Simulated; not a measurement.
All-electron atom: the lithium ion Li2+ in 1s0.75 2s0.25 (fractional occupations, a model configuration).

All-electron calculation, Dirac Kohn-Sham, PBEsol, spin-unpolarised, spherical densities, finite nucleus; Fermi nuclear charge, rms radius 2.444 fm. Program: a radial shooting solver on a logarithmic mesh with Libxc functionals.

Energy parts (hartree):
total: -3.56475
kinetic: 3.55072
electron-nucleus: -7.20338
Hartree: 0.64083
exchange-correlation: -0.55291

Orbitals (lengths in bohr, moments of r in powers of bohr; <r^-3> diverges for s and p1/2; r(90%) holds 90 % of the orbital's charge):
orbital	occ.	eigenvalue (hartree)	<r^-3>	<r>	<r^2>	r(90%)	small-component weight
1s1/2	0.75	-3.84257	-	0.5061	0.3436	0.902	1.18e-04
2s1/2	0.25	-0.78270	-	2.228	5.784	3.40	2.29e-05
2p1/2	0	-0.72541	-	1.965	4.658	3.16	2.20e-05
2p3/2	0	-0.72533	0.7500	1.966	4.659	3.16	2.20e-05

The highest occupied level is 2s1/2 at -21.298 eV. The electron density at the nucleus is 6.663 e/bohr^3. Summed over all electrons, <r^2> = 1.704 bohr^2, which gives a Langevin (diamagnetic) susceptibility term of -1.35 x 10^-6 cm^3/mol. The density falls to 0.001 e/bohr^3 at r = 2.65 bohr.

Time and hardware: the run behind this needed 0.05 s on one thread (processor not recorded).
